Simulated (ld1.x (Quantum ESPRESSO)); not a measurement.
## Building the TM potential for Pt (PBE, non-relativistic).

Input for ld1.x (Quantum ESPRESSO) 7.5:

```
&input
   title='Pt', zed=78., rel=0, dft='PBE', iswitch=3,
   config='[Xe] 4f14 5d9 6s1 6p0',
   nld=3, rlderiv=4.30, eminld=-3.0, emaxld=5.0, deld=0.02
 /
 &inputp
   pseudotype=2, tm=.true., lloc=-1, rcloc=3.80,
   nlcc=.true., new_core_ps=.true.,
   file_pseudopw='Pt.UPF', file_wfcaegen='ae.wfc', file_wfcncgen='nc.wfc', file_beta='beta', file_chi='chi'
 /
3
6S  1  0   1.00   0.00  2.30  2.30  0.0
6P  2  1   0.00   0.00  3.95  3.95  0.0
5D  3  2   9.00   0.00  1.40  1.40  0.0
 &test
   configts(1)='5d9 6s1 6p0'
 /
```

Command:

```bash
ld1.x < Pt.in > Pt.out
```

Resulting log (shortened: banner, matrices, multipoles, cross overlaps and the repeated all-electron block are left out):

```
Program LD1 v.7.5
     --------------------------- All-electron run ----------------------------

     Pt

     atomic number is 78.00
     dft =PBE   lsd =0 sic =0 latt =0  beta=0.20 tr2=1.0E-14
     Exchange-correlation= PBE
                           (   1   4   3   4   0   0   0)
     mesh =1277 r(mesh) =  98.81913 a.u. xmin = -7.00 dx = 0.01250
     1 Ry =  13.60569312 eV

     n l     nl                  e(Ry)          e(Ha)          e(eV)
     1 0     1S 1( 2.00)     -5229.9010     -2614.9505    -71156.4281
     2 0     2S 1( 2.00)      -870.1891      -435.0946    -11839.5259
     2 1     2P 1( 6.00)      -836.1203      -418.0602    -11375.9963
     3 0     3S 1( 2.00)      -202.6522      -101.3261     -2757.2240
     3 1     3P 1( 6.00)      -186.6453       -93.3227     -2539.4391
     4 0     4S 1( 2.00)       -42.2986       -21.1493      -575.5023
     4 1     4P 1( 6.00)       -35.4354       -17.7177      -482.1232
     3 2     3D 1(10.00)      -156.7888       -78.3944     -2133.2201
     5 0     5S 1( 2.00)        -5.8833        -2.9417       -80.0469
     5 1     5P 1( 6.00)        -3.7511        -1.8755       -51.0360
     4 2     4D 1(10.00)       -22.8397       -11.4198      -310.7494
     4 3     4F 1(14.00)        -6.0427        -3.0213       -82.2149
     5 2     5D 1( 9.00)        -0.5308        -0.2654        -7.2225
     6 0     6S 1( 1.00)        -0.3016        -0.1508        -4.1040
     6 1     6P 1( 0.00)        -0.0639        -0.0319        -0.8690

     final scf error:  7.8E-15 reached in  30 iterations

     Etot =  -34669.598972 Ry,  -17334.799486 Ha, -471703.924306 eV

     Ekin =   34661.007872 Ry,   17330.503936 Ha,  471587.036439 eV
     Encl =  -82579.219055 Ry,  -41289.609528 Ha,-1123547.512799 eV
     Eh   =   13918.057730 Ry,    6959.028865 Ha,  189364.822340 eV
     Exc  =    -669.445518 Ry,    -334.722759 Ha,   -9108.270286 eV

     normalization and overlap integrals

     s(1S/1S) =  1.000000  <r> =   0.0194  <r2> =    0.0005  r(max) =   0.0128
     s(2S/2S) =  1.000000  <r> =   0.0818  <r2> =    0.0078  r(max) =   0.0702
     s(2P/2P) =  1.000000  <r> =   0.0691  <r2> =    0.0058  r(max) =   0.0547
     s(3S/3S) =  1.000000  <r> =   0.2067  <r2> =    0.0487  r(max) =   0.1908
     s(3P/3P) =  1.000000  <r> =   0.1970  <r2> =    0.0449  r(max) =   0.1792
     s(4S/4S) =  1.000000  <r> =   0.4564  <r2> =    0.2346  r(max) =   0.4299
     s(4P/4P) =  1.000000  <r> =   0.4611  <r2> =    0.2412  r(max) =   0.4299
     s(3D/3D) =  1.000000  <r> =   0.1722  <r2> =    0.0346  r(max) =   0.1413
     s(5S/5S) =  1.000000  <r> =   1.0535  <r2> =    1.2459  r(max) =   0.9568
     s(5P/5P) =  1.000000  <r> =   1.1515  <r2> =    1.5016  r(max) =   1.0185
     s(4D/4D) =  1.000000  <r> =   0.4706  <r2> =    0.2557  r(max) =   0.4193
     s(4F/4F) =  1.000000  <r> =   0.5033  <r2> =    0.3069  r(max) =   0.3794
     s(5D/5D) =  1.000000  <r> =   1.6519  <r2> =    3.3015  r(max) =   1.2439
     s(6S/6S) =  1.000000  <r> =   3.4245  <r2> =   13.5921  r(max) =   2.7341
     s(6P/6P) =  1.000000  <r> =   5.3658  <r2> =   34.7054  r(max) =   3.9780

     ------------------------ End of All-electron run ------------------------

     --------------------- Generating NC pseudopotential ---------------------

      Generating local potential from pseudized AE potential:
      Matching radius rcloc =   3.8000

      Local pseudo, rcloc= 3.832 Estimated cut-off energy=     1.68 Ry

      Computing core charge for nlcc:

       r > 1.08 : true rho core
      Core charge pseudized with two Bessel functions
      Integrated core pseudo-charge :  17.44

      Wfc   6S  rcut= 2.324  Using Troullier-Martins method

      Wfc   6P  rcut= 3.929  Using Troullier-Martins method

      Wfc   5D  rcut= 1.410  Using Troullier-Martins method

     ------------------- End of pseudopotential generation -------------------

     Computing logarithmic derivative in   4.31484
     Computing logarithmic derivative in   4.31484
     Computing the partial wave expansion
     R is outside the sphere for l=    0 j= 0.00
     R is outside the sphere for l=    1 j= 0.00
     R is outside the sphere for l=    2 j= 0.00

     ---------------------- Testing the pseudopotential ----------------------

     Pt

     atomic number is 78.00   valence charge is 10.00
     dft =PBE   lsd =0 sic =0 latt =0  beta=0.20 tr2=1.0E-14
     mesh =1277 r(mesh) =  98.81913 xmin = -7.00 dx = 0.01250

     n l     nl             e AE (Ry)        e PS (Ry)    De AE-PS (Ry)
     3 2     5D   1( 9.00)       -0.53084       -0.53084        0.00000
     1 0     6S   1( 1.00)       -0.30164       -0.30164       -0.00000
     2 1     6P   1( 0.00)       -0.06387       -0.06387        0.00000

     eps = 4.4E-16  iter =  6

     Etot =  -34669.598972 Ry,  -17334.799486 Ha, -471703.924306 eV
     Etotps =   -90.123846 Ry,     -45.061923 Ha,   -1226.197391 eV

     Ekin =      42.254214 Ry,      21.127107 Ha,     574.897865 eV
     Encl =     -99.519276 Ry,     -49.759638 Ha,   -1354.028726 eV
     Ehrt =      50.721828 Ry,      25.360914 Ha,     690.105622 eV
     Ecxc =     -49.120044 Ry,     -24.560022 Ha,    -668.312250 eV
     (Ecc =     -35.719018 Ry,     -17.859509 Ha,    -485.982000 eV)
     Epseu=     -34.460567 Ry,     -17.230284 Ha,    -468.859902 eV

     ---------------------- End of pseudopotential test ----------------------
```

Generation and configuration tests took about 1.3 s on one core of a shared server CPU.
